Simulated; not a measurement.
A made-up structure of CH4B2Cl (charge -1), singlet:

| atom | x (Å) | y (Å) | z (Å) |
| --- | --- | --- | --- |
| B1 | -0.3188 | 1.3502 | -0.2123 |
| B2 | 0.4856 | -1.1058 | 0.6326 |
| C3 | -0.1441 | -0.2859 | -0.3855 |
| Cl4 | -0.7370 | -1.0776 | -1.8534 |
| H5 | -0.8277 | 2.1106 | -1.0102 |
| H6 | 0.0869 | 1.8932 | 0.7961 |
| H7 | 0.8806 | -0.6206 | 1.5975 |
| H8 | 0.6426 | -2.2438 | 0.5809 |

It is relaxed with PBE-D4/def2-SVPD and then PBE0-D4/def2-TZVPD. Atoms count as bonded within 1.22 times the sum of their covalent radii (H–H: 0.88 Å). The end point is not checked to be a true minimum.

(1) Does its bonding change? (Judge from chemistry; the calculation decides.)

Results:

(1) By the calculation: No: no bond forms or breaks.

Where it ends: The first stage lowers the energy by 0.57 eV in 6 steps. It ends as CH₄B₂Cl ([BH2][C]([BH2])[Cl]), total charge -1:
B1  (-0.311, 1.280, -0.220)
B2  (0.491, -1.070, 0.656)
C3  (-0.139, -0.183, -0.343)
Cl4  (-0.759, -0.961, -1.864)
H5  (-0.834, 1.975, -1.063)
H6  (0.094, 1.818, 0.785)
H7  (0.911, -0.572, 1.676)
H8  (0.614, -2.267, 0.519)
(Å)

Labels in which every atom is bracketed show which atoms are joined, not bond orders.

For scale, one of the runs: PBE0-D4/def2-TZVPD relaxation, 193 basis functions, launched by `dft run in.yaml --threads 2 --pin off --events-out ev --progress --plain --max-ram 4352MiB`. Hardware: 2 CPU threads of an Arm Neoverse V2, shared host. Wall time about 27 s.
